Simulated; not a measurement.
`CBSCN` + H₂ → `BSCN` + CH₄  (hydrogenolysis of a B–C bond)

Calculated with an electronic-structure code (gas phase, PBE0-D4/def2-TZVP geometries, no zero-point term in ΔE). CCSD(T)/CBS is the MP2 limit (def2-TZVPP, def2-QZVPP) plus CCSD(T) − MP2 in def2-TZVPP, frozen cores. This one scheme is used for every species. Functionals use def2-TZVPP. B3LYP here is the variant with VWN-RPA as its local correlation; programs differ in this. One conformer a species, not always the lowest.

`CBSCN`:

Cartesian coordinates in Å:
```
C 0.900 -0.309 -2.311
B 0.184 -0.347 -0.926
S -0.420 1.130 -0.163
C -1.114 0.515 1.443
N -0.177 0.138 2.449
H 0.989 0.684 -2.754
H 0.372 -0.958 -3.019
H 1.905 -0.738 -2.219
H 0.025 -1.383 -0.339
H -1.758 -0.329 1.200
H -1.740 1.332 1.804
H 0.439 0.903 2.693
H 0.395 -0.638 2.141
```

H₂:

```xyz
2

H    -0.365   -0.043    0.066
H     0.365    0.043   -0.066
```

`BSCN`:

Cartesian coordinates in Å:
```
B -0.141 1.907 -0.514
S -0.176 1.020 1.003
C 0.451 -0.631 0.553
N -0.503 -1.350 -0.252
H -0.539 3.031 -0.478
H 0.281 1.400 -1.506
H 0.709 -1.099 1.512
H 1.371 -0.495 -0.017
H -1.342 -1.558 0.275
H -0.109 -2.226 -0.575
```

CH₄:

```xyz
5

C     0.000    0.000    0.000
H     0.315   -0.671   -0.799
H    -0.546    0.841   -0.426
H     0.877    0.368    0.532
H    -0.646   -0.539    0.693
```

```csv
level,ΔE (kJ/mol)
B3LYP-D4,-9.7
SCS-MP2/def2-QZVPP,-12.4
```

Task: What does CCSD(T)/CBS give? (Best estimate.)

Result: The calculation gave: -9.5 kJ/mol. The listed levels differ from it by -0.2, -2.9 kJ/mol.

Largest T1 diagnostic among the species: 0.013.

In def2-TZVPP, CCSD(T) changes the Hartree–Fock value by +22.5 kJ/mol (the triples alone add +4.8 kJ/mol) and MP2 changes it by +27.1 kJ/mol. The D4 term adds +7.2 kJ/mol with B3LYP and +4.0 kJ/mol with PBE0; it sums over pairs of atoms, weighted by their polarisabilities, and B3LYP, whose exchange is more repulsive, gets the larger term. From PBE to PBE0 (25 % exact exchange), in def2-TZVPP and without D4, ΔE moves by −4.6 kJ/mol.

CCSD(T)/CBS has its own doubt, a few kJ/mol and more with outer-core shells, so smaller differences from it don't rank the levels.

Wall times of runs on species here (2 to 13 atoms): PBE0-D4/def2-TZVPP single point (4 runs), 0.05 to 3.4 s each on 2 to 4 threads; PBE0-D4/def2-TZVP vibrational analysis (3 runs), 0.15 s to 2.4 min each on 2 threads; B3LYP-D4/def2-TZVPP single point (4 runs), 0.1 to 5.5 s each on 2 to 4 threads; PBE0-D4/def2-TZVP relaxation (4 runs), 0.15 to 71 s each on 2 to 4 threads; MP2/def2-QZVPP single point (2 runs), 21 to 24 s each on 2 to 4 threads; CCSD(T)/def2-TZVPP single point (4 runs), 0.1 s to 2.8 min each on 2 to 4 threads. They ran on Arm Neoverse V1 or Arm Neoverse V2 (where recorded). Some hosts were shared, so the times are rough. The program was a development build.
